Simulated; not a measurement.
# Nudged elastic band run: C₂H₉B₂NSe

Input file:

```yaml
crystal:
  periodic: [false, false, false]
  atoms:
    - { symbol: B, position_ang: [-0.776415, -1.152386, -0.166726] }
    - { symbol: B, position_ang: [0.253497, 0.203812, 0.002604] }
    - { symbol: "N", position_ang: [1.61924, 0.221955, -0.292836] }
    - { symbol: C, position_ang: [2.41729, -0.873678, -0.79138] }
    - { symbol: Se, position_ang: [-0.537712, 1.907273, 0.661556] }
    - { symbol: C, position_ang: [-2.40494, 1.403076, 0.956072] }
    - { symbol: H, position_ang: [-0.97408, -1.918699, 0.739974] }
    - { symbol: H, position_ang: [-1.372891, -1.370267, -1.189229] }
    - { symbol: H, position_ang: [2.141193, 1.066036, -0.161775] }
    - { symbol: H, position_ang: [3.231203, -1.12474, -0.106916] }
    - { symbol: H, position_ang: [1.801301, -1.764575, -0.909568] }
    - { symbol: H, position_ang: [2.854898, -0.644509, -1.766108] }
    - { symbol: H, position_ang: [-2.483944, 0.630781, 1.718137] }
    - { symbol: H, position_ang: [-2.870234, 1.07006, 0.030654] }
    - { symbol: H, position_ang: [-2.920205, 2.295063, 1.305041] }
basis:
  gaussian: { orbitals: def2-SVP }
hamiltonian:
  xc: hf
neb:
  order_check: false
  images: 7
  f_tol: 0.05
  max_iterations: 59
  final_atoms:
    - { symbol: B, position_ang: [-0.7441149, -1.2518555, -1.15895845] }
    - { symbol: B, position_ang: [0.30357642, 0.0962622, -1.20652137] }
    - { symbol: "N", position_ang: [1.53968907, 0.09231533, -0.16023163] }
    - { symbol: C, position_ang: [1.90949029, -0.79835963, 0.63961649] }
    - { symbol: Se, position_ang: [-0.85196135, 1.74246238, -0.65942505] }
    - { symbol: C, position_ang: [-1.58892538, 1.20194773, 1.0740252] }
    - { symbol: H, position_ang: [-0.86823581, -2.01296124, -0.22056778] }
    - { symbol: H, position_ang: [-1.50016861, -1.45454958, -2.07355253] }
    - { symbol: H, position_ang: [2.05845499, 0.95567903, -0.13718998] }
    - { symbol: H, position_ang: [2.7512699, -0.642974, 1.30588262] }
    - { symbol: H, position_ang: [1.3790446, -1.74127729, 0.67352372] }
    - { symbol: H, position_ang: [0.79133076, 0.40495263, -2.27353138] }
    - { symbol: H, position_ang: [-0.8084994, 0.83048981, 1.737696] }
    - { symbol: H, position_ang: [-2.35843938, 0.4414791, 0.96154838] }
    - { symbol: H, position_ang: [-2.0343102, 2.08559103, 1.52718577] }
  initial_path:
    images:
      - { positions_ang: [[-0.776415, -1.152386, -0.166726], [0.253497, 0.203812, 0.002604], [1.61924, 0.221955, -0.292836], [2.41729, -0.873678, -0.79138], [-0.537712, 1.907273, 0.661556], [-2.40494, 1.403076, 0.956072], [-0.97408, -1.918699, 0.739974], [-1.372891, -1.370267, -1.189229], [2.141193, 1.066036, -0.161775], [3.231203, -1.12474, -0.106916], [1.801301, -1.764575, -0.909568], [2.854898, -0.644509, -1.766108], [-2.483944, 0.630781, 1.718137], [-2.870234, 1.07006, 0.030654], [-2.920205, 2.295063, 1.305041]] }
      - { positions_ang: [[-0.78120827, -1.26903188, -0.30387827], [0.17711165, 0.110165, -0.08815483], [1.52567889, 0.11485777, -0.12171243], [2.42165506, -0.80812877, -0.71671488], [-0.63429718, 1.82826059, 0.29609069], [-2.26298723, 1.46522172, 0.95070269], [-0.81638849, -2.09285544, 0.44535399], [-1.49367604, -1.40766892, -1.21236383], [1.97944026, 0.99730086, 0.06729274], [3.25410764, -0.99543035, -0.05570445], [1.89737941, -1.7389368, -0.88787583], [2.44648041, -0.49288777, -1.58491972], [-2.1484386, 0.88522961, 1.72457729], [-2.78597165, 0.99485503, 0.28453531], [-2.80068487, 2.35825136, 1.23227151]] }
      - { positions_ang: [[-0.78600154, -1.38567776, -0.44103053], [0.10072629, 0.016518, -0.17891365], [1.43211778, 0.00776054, 0.04941114], [2.42602012, -0.74257955, -0.64204976], [-0.73088235, 1.74924818, -0.06937463], [-2.12103446, 1.52736744, 0.94533338], [-0.65869697, -2.26701189, 0.15073398], [-1.61446108, -1.44507084, -1.23549866], [1.81768752, 0.92856571, 0.29636048], [3.27701228, -0.86612071, -0.0044929], [1.99345781, -1.7132986, -0.86618366], [2.03806282, -0.34126654, -1.40373143], [-1.81293319, 1.13967822, 1.73101758], [-2.7017093, 0.91965007, 0.53841663], [-2.68116473, 2.42143972, 1.15950202]] }
      - { positions_ang: [[-0.7907948, -1.50232364, -0.5781828], [0.02434094, -0.077129, -0.26967248], [1.33855667, -0.09933668, 0.22053471], [2.43038518, -0.67703032, -0.56738464], [-0.82746753, 1.67023577, -0.43483994], [-1.97908169, 1.58951316, 0.93996407], [-0.50100546, -2.44116833, -0.14388603], [-1.73524612, -1.48247276, -1.25863349], [1.65593479, 0.85983057, 0.52542822], [3.29991692, -0.73681106, 0.04671866], [2.08953622, -1.68766041, -0.84449148], [1.62964523, -0.18964532, -1.22254315], [-1.47742779, 1.39412683, 1.73745788], [-2.61744696, 0.8444451, 0.79229794], [-2.5616446, 2.48462808, 1.08673253]] }
      - { positions_ang: [[-0.79558807, -1.61896951, -0.71533507], [-0.05204441, -0.170776, -0.36043131], [1.24499556, -0.20643391, 0.39165828], [2.43475024, -0.6114811, -0.49271953], [-0.9240527, 1.59122336, -0.80030525], [-1.83712892, 1.65165888, 0.93459477], [-0.34331394, -2.61532477, -0.43850604], [-1.85603116, -1.51987468, -1.28176832], [1.49418205, 0.79109543, 0.75449596], [3.32282156, -0.60750142, 0.09793021], [2.18561462, -1.66202221, -0.82279931], [1.22122764, -0.03802409, -1.04135486], [-1.14192238, 1.64857544, 1.74389817], [-2.53318461, 0.76924013, 1.04617925], [-2.44212447, 2.54781645, 1.01396304]] }
      - { positions_ang: [[-0.78271978, -1.52719101, -0.82624091], [0.0368608, -0.10401645, -0.57195382], [1.31866894, -0.1317466, 0.25368581], [2.30343525, -0.65820073, -0.20963552], [-0.90602987, 1.62903312, -0.7650852], [-1.77507803, 1.53923109, 0.96945237], [-0.47454441, -2.46473389, -0.38402147], [-1.76706552, -1.5035434, -1.47971437], [1.63525028, 0.83224133, 0.53157447], [3.17993364, -0.61636956, 0.39991831], [1.98397212, -1.68183598, -0.44871855], [1.11375342, 0.07272009, -1.34939899], [-1.05856664, 1.44405404, 1.74234763], [-2.4894983, 0.68729988, 1.02502153], [-2.3401709, 2.43226009, 1.14226872]] }
      - { positions_ang: [[-0.76985149, -1.43541251, -0.93714676], [0.12576601, -0.0372569, -0.78347634], [1.39234232, -0.05705929, 0.11571333], [2.17212026, -0.70492036, 0.07344848], [-0.88800703, 1.66684287, -0.72986515], [-1.71302715, 1.4268033, 1.00430998], [-0.60577488, -2.31414301, -0.32953691], [-1.67809988, -1.48721213, -1.67766042], [1.77631852, 0.87338723, 0.30865299], [3.03704573, -0.62523771, 0.70190641], [1.78232961, -1.70164975, -0.07463779], [1.0062792, 0.18346427, -1.65744312], [-0.97521089, 1.23953263, 1.74079709], [-2.44581199, 0.60535962, 1.00386382], [-2.23821734, 2.31670374, 1.2705744]] }
      - { positions_ang: [[-0.75698319, -1.34363401, -1.0480526], [0.21467122, 0.02950265, -0.99499886], [1.46601569, 0.01762802, -0.02225915], [2.04080528, -0.75163999, 0.35653249], [-0.86998419, 1.70465262, -0.6946451], [-1.65097626, 1.31437552, 1.03916759], [-0.73700534, -2.16355212, -0.27505234], [-1.58913425, -1.47088085, -1.87560648], [1.91738675, 0.91453313, 0.0857315], [2.89415782, -0.63410585, 1.00389451], [1.58068711, -1.72146352, 0.29944297], [0.89880498, 0.29420845, -1.96548725], [-0.89185515, 1.03501122, 1.73924654], [-2.40212569, 0.52341936, 0.9827061], [-2.13626377, 2.20114739, 1.39888009]] }
      - { positions_ang: [[-0.7441149, -1.2518555, -1.15895845], [0.30357642, 0.0962622, -1.20652137], [1.53968907, 0.09231533, -0.16023163], [1.90949029, -0.79835963, 0.63961649], [-0.85196135, 1.74246238, -0.65942505], [-1.58892538, 1.20194773, 1.0740252], [-0.86823581, -2.01296124, -0.22056778], [-1.50016861, -1.45454958, -2.07355253], [2.05845499, 0.95567903, -0.13718998], [2.7512699, -0.642974, 1.30588262], [1.3790446, -1.74127729, 0.67352372], [0.79133076, 0.40495263, -2.27353138], [-0.8084994, 0.83048981, 1.737696], [-2.35843938, 0.4414791, 0.96154838], [-2.0343102, 2.08559103, 1.52718577]] }
```

Launched with:

```bash
$ dft run input.yaml --threads 2 --pin off --max-ram 3072MiB --backend cpu --events-out ev --progress --plain --runs-dir out
```

Output, in part (warnings, iteration lines):

```
NEB end point (image 0): max|allowed force component| = 1.188e-2 eV/Å (the criterion of neb.relax_end_points is 1.000e-2)
NEB end point (image 8): max|allowed force component| = 8.967e-3 eV/Å (the criterion of neb.relax_end_points is 1.000e-2)
NEB iter   1: max|band force component| = 3.122e1 eV/Å  barrier→ = 8.3676 eV  barrier← = 6.6688 eV  Δτ_max = 0.2000 Å  (459 SCF iters)
NEB iter   2: max|band force component| = 4.175e0 eV/Å  barrier→ = 5.5211 eV  barrier← = 3.8223 eV  Δτ_max = 0.2000 Å  (269 SCF iters)
NEB iter   3: max|band force component| = 3.831e0 eV/Å  barrier→ = 3.7287 eV  barrier← = 2.0299 eV  Δτ_max = 0.1991 Å  (263 SCF iters)
NEB iter   4: max|band force component| = 6.175e0 eV/Å  barrier→ = 3.5469 eV  barrier← = 1.8481 eV  Δτ_max = 0.1000 Å  (261 SCF iters)
NEB iter   5: max|band force component| = 1.861e0 eV/Å  barrier→ = 2.6286 eV  barrier← = 0.9299 eV  Δτ_max = 0.2000 Å  (265 SCF iters)
NEB iter   6: max|band force component| = 8.410e-1 eV/Å  barrier→ = 2.6234 eV  barrier← = 0.9246 eV  Δτ_max = 0.2000 Å  (268 SCF iters)
NEB iter   7: max|band force component| = 9.928e-1 eV/Å  barrier→ = 2.6602 eV  barrier← = 0.9614 eV  Δτ_max = 0.1013 Å  (266 SCF iters)
NEB iter   8: max|band force component| = 5.546e-1 eV/Å  barrier→ = 2.6982 eV  barrier← = 0.9994 eV  Δτ_max = 0.1003 Å  (267 SCF iters)
NEB iter   9: max|band force component| = 5.782e-1 eV/Å  barrier→ = 2.7143 eV  barrier← = 1.0155 eV  CI = image 5  Δτ_max = 0.1001 Å  (268 SCF iters)
NEB iter  10: max|band force component| = 1.100e0 eV/Å  barrier→ = 2.8676 eV  barrier← = 1.1688 eV  CI = image 5  Δτ_max = 0.0501 Å  (271 SCF iters)
NEB iter  11: max|band force component| = 1.524e0 eV/Å  barrier→ = 2.9836 eV  barrier← = 1.2849 eV  CI = image 5  Δτ_max = 0.1005 Å  (280 SCF iters)
NEB iter  12: max|band force component| = 2.754e0 eV/Å  barrier→ = 3.3464 eV  barrier← = 1.6477 eV  CI = image 5  Δτ_max = 0.1996 Å  (273 SCF iters)
NEB iter  13: max|band force component| = 3.588e0 eV/Å  barrier→ = 4.2198 eV  barrier← = 2.5210 eV  CI = image 5  Δτ_max = 0.2000 Å  (266 SCF iters)
NEB iter  14: max|band force component| = 2.328e0 eV/Å  barrier→ = 4.4383 eV  barrier← = 2.7395 eV  CI = image 5  Δτ_max = 0.1625 Å  (268 SCF iters)
NEB iter  15: max|band force component| = 1.502e0 eV/Å  barrier→ = 3.9052 eV  barrier← = 2.2064 eV  CI = image 5  Δτ_max = 0.2000 Å  (270 SCF iters)
NEB iter  16: max|band force component| = 1.319e0 eV/Å  barrier→ = 3.6299 eV  barrier← = 1.9311 eV  CI = image 5  Δτ_max = 0.1988 Å  (265 SCF iters)
NEB iter  17: max|band force component| = 9.733e-1 eV/Å  barrier→ = 3.3996 eV  barrier← = 1.7008 eV  CI = image 5  Δτ_max = 0.2000 Å  (270 SCF iters)
NEB iter  18: max|band force component| = 9.457e-1 eV/Å  barrier→ = 3.3074 eV  barrier← = 1.6086 eV  CI = image 5  Δτ_max = 0.1983 Å  (268 SCF iters)
NEB iter  19: max|band force component| = 6.672e-1 eV/Å  barrier→ = 3.2607 eV  barrier← = 1.5619 eV  CI = image 5  Δτ_max = 0.2000 Å  (267 SCF iters)
NEB iter  20: max|band force component| = 9.347e-1 eV/Å  barrier→ = 3.3486 eV  barrier← = 1.6498 eV  CI = image 5  Δτ_max = 0.1006 Å  (267 SCF iters)
NEB iter  21: max|band force component| = 8.666e-1 eV/Å  barrier→ = 3.3355 eV  barrier← = 1.6367 eV  CI = image 5  Δτ_max = 0.0502 Å  (272 SCF iters)
NEB iter  22: max|band force component| = 5.259e-1 eV/Å  barrier→ = 3.2711 eV  barrier← = 1.5723 eV  CI = image 5  Δτ_max = 0.0999 Å  (273 SCF iters)
NEB iter  23: max|band force component| = 4.800e-1 eV/Å  barrier→ = 3.2343 eV  barrier← = 1.5356 eV  CI = image 5  Δτ_max = 0.0996 Å  (271 SCF iters)
NEB iter  24: max|band force component| = 2.413e-1 eV/Å  barrier→ = 3.2286 eV  barrier← = 1.5299 eV  CI = image 5  Δτ_max = 0.1002 Å  (260 SCF iters)
NEB iter  25: max|band force component| = 3.060e-1 eV/Å  barrier→ = 3.2225 eV  barrier← = 1.5237 eV  CI = image 5  Δτ_max = 0.0501 Å  (258 SCF iters)
NEB iter  26: max|band force component| = 6.097e-1 eV/Å  barrier→ = 3.2162 eV  barrier← = 1.5174 eV  CI = image 5  Δτ_max = 0.0251 Å  (266 SCF iters)
NEB iter  27: max|band force component| = 2.782e-1 eV/Å  barrier→ = 3.2145 eV  barrier← = 1.5157 eV  CI = image 5  Δτ_max = 0.0500 Å  (258 SCF iters)
NEB iter  28: max|band force component| = 1.777e-1 eV/Å  barrier→ = 3.2120 eV  barrier← = 1.5132 eV  CI = image 5  Δτ_max = 0.0500 Å  (254 SCF iters)
NEB iter  29: max|band force component| = 1.791e-1 eV/Å  barrier→ = 3.2090 eV  barrier← = 1.5102 eV  CI = image 5  Δτ_max = 0.0250 Å  (251 SCF iters)
NEB iter  30: max|band force component| = 1.164e-1 eV/Å  barrier→ = 3.2077 eV  barrier← = 1.5089 eV  CI = image 5  Δτ_max = 0.0250 Å  (235 SCF iters)
NEB iter  31: max|band force component| = 1.289e-1 eV/Å  barrier→ = 3.2065 eV  barrier← = 1.5077 eV  CI = image 5  Δτ_max = 0.0502 Å  (225 SCF iters)
NEB iter  32: max|band force component| = 1.604e-1 eV/Å  barrier→ = 3.2042 eV  barrier← = 1.5054 eV  CI = image 5  Δτ_max = 0.1006 Å  (224 SCF iters)
NEB iter  33: max|band force component| = 2.196e-1 eV/Å  barrier→ = 3.2004 eV  barrier← = 1.5016 eV  CI = image 5  Δτ_max = 0.2000 Å  (238 SCF iters)
NEB iter  34: max|band force component| = 2.865e-1 eV/Å  barrier→ = 3.1991 eV  barrier← = 1.5003 eV  CI = image 5  Δτ_max = 0.1005 Å  (255 SCF iters)
NEB iter  35: max|band force component| = 9.197e-1 eV/Å  barrier→ = 3.2291 eV  barrier← = 1.5303 eV  CI = image 5  Δτ_max = 0.0501 Å  (272 SCF iters)
NEB iter  36: max|band force component| = 5.996e-1 eV/Å  barrier→ = 3.2074 eV  barrier← = 1.5086 eV  CI = image 5  Δτ_max = 0.1004 Å  (268 SCF iters)
NEB iter  37: max|band force component| = 8.002e-1 eV/Å  barrier→ = 3.1962 eV  barrier← = 1.4974 eV  CI = image 5  Δτ_max = 0.0504 Å  (262 SCF iters)
NEB iter  38: max|band force component| = 2.683e-1 eV/Å  barrier→ = 3.1916 eV  barrier← = 1.4928 eV  CI = image 5  Δτ_max = 0.1007 Å  (262 SCF iters)
NEB iter  39: max|band force component| = 1.153e-1 eV/Å  barrier→ = 3.1957 eV  barrier← = 1.4970 eV  CI = image 5  Δτ_max = 0.1998 Å  (261 SCF iters)
NEB iter  40: max|band force component| = 1.744e-1 eV/Å  barrier→ = 3.1956 eV  barrier← = 1.4968 eV  CI = image 5  Δτ_max = 0.1008 Å  (237 SCF iters)
NEB iter  41: max|band force component| = 1.986e-1 eV/Å  barrier→ = 3.1954 eV  barrier← = 1.4966 eV  CI = image 5  Δτ_max = 0.0500 Å  (242 SCF iters)
NEB iter  42: max|band force component| = 1.602e-1 eV/Å  barrier→ = 3.1953 eV  barrier← = 1.4965 eV  CI = image 5  Δτ_max = 0.0503 Å  (244 SCF iters)
NEB iter  43: max|band force component| = 3.776e-1 eV/Å  barrier→ = 3.1952 eV  barrier← = 1.4964 eV  CI = image 5  Δτ_max = 0.0253 Å  (246 SCF iters)
NEB iter  44: max|band force component| = 1.104e-1 eV/Å  barrier→ = 3.1952 eV  barrier← = 1.4964 eV  CI = image 5  Δτ_max = 0.0502 Å  (239 SCF iters)
NEB iter  45: max|band force component| = 8.862e-2 eV/Å  barrier→ = 3.1952 eV  barrier← = 1.4964 eV  CI = image 5  Δτ_max = 0.0501 Å  (245 SCF iters)
NEB iter  46: max|band force component| = 7.691e-2 eV/Å  barrier→ = 3.1952 eV  barrier← = 1.4964 eV  CI = image 5  Δτ_max = 0.0500 Å  (242 SCF iters)
NEB iter  47: max|band force component| = 8.468e-2 eV/Å  barrier→ = 3.1952 eV  barrier← = 1.4964 eV  CI = image 5  Δτ_max = 0.0501 Å  (244 SCF iters)
NEB iter  48: max|band force component| = 9.416e-2 eV/Å  barrier→ = 3.1952 eV  barrier← = 1.4964 eV  CI = image 5  Δτ_max = 0.0501 Å  (237 SCF iters)
NEB iter  49: max|band force component| = 9.876e-2 eV/Å  barrier→ = 3.1952 eV  barrier← = 1.4964 eV  CI = image 5  Δτ_max = 0.0501 Å  (229 SCF iters)
NEB iter  50: max|band force component| = 1.556e-1 eV/Å  barrier→ = 3.1952 eV  barrier← = 1.4964 eV  CI = image 5  Δτ_max = 0.0251 Å  (231 SCF iters)
NEB iter  51: max|band force component| = 1.392e-1 eV/Å  barrier→ = 3.1952 eV  barrier← = 1.4964 eV  CI = image 5  Δτ_max = 0.0502 Å  (220 SCF iters)
NEB iter  52: max|band force component| = 2.154e-1 eV/Å  barrier→ = 3.1952 eV  barrier← = 1.4964 eV  CI = image 5  Δτ_max = 0.1000 Å  (220 SCF iters)
NEB iter  53: max|band force component| = 2.350e-1 eV/Å  barrier→ = 3.1952 eV  barrier← = 1.4964 eV  CI = image 5  Δτ_max = 0.1000 Å  (228 SCF iters)
NEB iter  54: max|band force component| = 4.763e-1 eV/Å  barrier→ = 3.1952 eV  barrier← = 1.4964 eV  CI = image 5  Δτ_max = 0.0501 Å  (225 SCF iters)
NEB iter  55: max|band force component| = 2.238e-1 eV/Å  barrier→ = 3.1952 eV  barrier← = 1.4964 eV  CI = image 5  Δτ_max = 0.1000 Å  (227 SCF iters)
NEB iter  56: max|band force component| = 1.843e-1 eV/Å  barrier→ = 3.1952 eV  barrier← = 1.4964 eV  CI = image 5  Δτ_max = 0.0997 Å  (223 SCF iters)
NEB iter  57: max|band force component| = 1.958e-1 eV/Å  barrier→ = 3.1952 eV  barrier← = 1.4964 eV  CI = image 5  Δτ_max = 0.0500 Å  (222 SCF iters)
NEB iter  58: max|band force component| = 1.816e-1 eV/Å  barrier→ = 3.1952 eV  barrier← = 1.4964 eV  CI = image 5  Δτ_max = 0.0501 Å  (210 SCF iters)
NEB iter  59: max|band force component| = 1.422e-1 eV/Å  barrier→ = 3.1952 eV  barrier← = 1.4964 eV  CI = image 5  Δτ_max = 0.0501 Å  (221 SCF iters)
Error: NEB band did not converge after 59 iterations: max|band force component| = 1.42e-1 eV/Å (threshold 5.0e-2); raise `neb.max_iterations` in a new run, which can start from the last band evaluated (`neb.initial_path`, with `crystal.atoms` and `neb.final_atoms` set to its first and last images), …
```

The run ended unconverged. The band didn't meet its force threshold, so its energies are provisional: the largest band force was still 0.14 eV/Å, and over the last iterations the top stayed at 3.20 eV. Neighbouring images lie up to 3.6 Å apart, so the band is torn or far too coarse. The orbitals stay closed-shell, which can raise the energy where a bond breaks towards radicals; this wasn't checked here.

Final band (atoms are numbered from 1 in the order of the input):

| image | path coordinate (Å) | energy (eV) | C4–H12 (Å) | B2–H12 (Å) |
| --- | --- | --- | --- | --- |
| 0 | 0.00 | 0.00 | 1.09 | 3.26 |
| 1 | 3.61 | 0.17 | 1.09 | 3.23 |
| 2 | 7.23 | 0.12 | 1.09 | 2.88 |
| 3 | 10.88 | 0.19 | 1.09 | 2.68 |
| 4 | 14.52 | 0.20 | 1.09 | 2.81 |
| 5 | 18.15 | 3.20 | 1.76 | 1.25 |
| 6 | 20.18 | 1.82 | 2.70 | 1.22 |
| 7 | 22.21 | 1.76 | 3.08 | 1.22 |
| 8 | 24.24 | 1.70 | 3.34 | 1.21 |

Run time: 24 min on 2 threads of Arm Neoverse V1 (shared host), peak memory 0.48 GiB.
